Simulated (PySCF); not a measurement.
Correlation energy of Po⁶⁶⁺ (polonium, charge +66)

[Ar], closed-shell 1S. Calculation: PySCF 2.14, in an uncontracted even-tempered set (17 s from 20 bohr⁻², ratio 2.5; 13 p from 26 bohr⁻², ratio 2.5; 4 d from 110 bohr⁻², ratio 2.7; 4 f from 160 bohr⁻², ratio 2.7); the spin-free X2C one-electron Hamiltonian (Gaussian nucleus). Frozen: 1s2; 16 electrons correlated; the 20 highest virtual orbitals of each spin left out.

| level | correlation energy (mhartree) |
| --- | --- |
| CCSD | -708.78 |
| (T) | -0.48 |
| CCSD(T) | -709.26 |

Diagnostics: T1 = 0.00012, D1 = 0.0003, largest double amplitude 0.009.

Q: Is a single reference adequate?

A: Yes, within this model without spin-orbit coupling: T1 lies below 0.03 and no double amplitude reaches 0.07.

At this charge the one-electron X2C treatment keeps the bare 1/r₁₂, with no two-electron picture change or Breit term. The effect here is smaller than on the frozen 1s shell; and a scalar Hamiltonian misses the large spin-orbit splitting of the p shells.
